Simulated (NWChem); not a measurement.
|  | SMILES | formula | geometry optimised at |
|---|---|---|---|
| A | FC(F)/C=C/Cl | C3H3ClF2 | B3LYP/6-31G* (spherical d) |
| B | C=C=C(N)C#N | C4H4N2 | B3LYP/6-31G* (spherical d) |
| C | C=C1N=CC=N1 | C4H4N2 | B3LYP/6-31G* (spherical d) |
| D | C(#N)CCC#N | C4H4N2 | B3LYP/6-31G* (spherical d) |

Task: Rank by dipole moment, lowest first, as NWChem gives it at LDA (Slater exchange, VWN5)/def2-TZVP. Flexible species stand in one conformer each, which need not be the lowest.

Result: D (0.00 D), C (0.49 D), A (1.43 D), B (4.61 D)
